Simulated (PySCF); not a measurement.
Geometry:
| atom | x (Å) | y (Å) | z (Å) |
| --- | --- | --- | --- |
| C1 | -1.658 | 1.078 | 0.218 |
| C2 | -0.771 | -0.141 | 0.114 |
| C3 | -1.376 | -1.254 | -0.710 |
| C4 | 0.779 | 0.055 | 0.090 |
| C5 | 1.336 | 1.458 | 0.174 |
| C6 | 1.618 | -0.875 | -0.756 |
| C7 | 0.080 | -0.503 | 1.278 |
| F8 | 0.248 | -1.797 | 1.599 |
| F9 | 0.006 | 0.223 | 2.406 |
| H10 | -1.752 | 1.574 | -0.762 |
| H11 | -1.288 | 1.815 | 0.941 |
| H12 | -2.668 | 0.782 | 0.540 |
| H13 | -1.444 | -0.961 | -1.769 |
| H14 | -2.397 | -1.469 | -0.357 |
| H15 | -0.806 | -2.189 | -0.647 |
| H16 | 2.399 | 1.423 | 0.460 |
| H17 | 1.271 | 1.960 | -0.804 |
| H18 | 0.820 | 2.078 | 0.915 |
| H19 | 1.304 | -1.922 | -0.676 |
| H20 | 1.574 | -0.581 | -1.817 |
| H21 | 2.671 | -0.824 | -0.438 |

Calculated, not measured (PySCF 2.14): GIAO B97-2/pcSseg-1 shieldings, PBE0-D3(BJ)/def2-SVP structure. Non-relativistic, in vacuum, one computed conformer, equivalent nuclei averaged.

δ = σ(ref) − σ, references computed at the same level: TMS for $^{13}$C (σ = 183.69 ppm) and $^{1}$H (σ = 31.38 ppm); $^{19}$F (σ = 178.12 ppm) vs CFCl3.

```
                                          atoms   nucleus  count  δ (ppm)
                                             C7  $^{13}$C      1    117.6
                                          F8/F9  $^{19}$F      2   -165.3
H10/H11/H12/H13/H14/H15/H16/H17/H18/H19/H20/H21   $^{1}$H     12     1.12
                                    C1/C3/C5/C6  $^{13}$C      4        ?
                                          C2/C4  $^{13}$C      2        ?
```

Problem. Estimate the values marked ?.

Solution. 
- C2/C4: 25.2 ppm, three-membered-ring carbon; carbons of three-membered rings are unusually shielded
- C1/C3/C5/C6: 17.4 ppm, methyl carbon; saturated and bonded to C and H only

Shifts are as computed. Against solution values, carbons near 30 ppm lie about +1 ppm off and those near 130 ppm about +2 ppm. Of 1211 compounds with measured shifts, 218 miss one by over three times the rms of a fit or turn the order of signals round; such compounds aren't used in these exercises. Unscaled 19F shifts against computed CFCl3 carry errors that often reach 10 to 50 ppm.

Timing: the B97-2/pcSseg-1 NMR shielding run behind this (21 atoms in its input) took 44 s on one thread (processor not recorded).
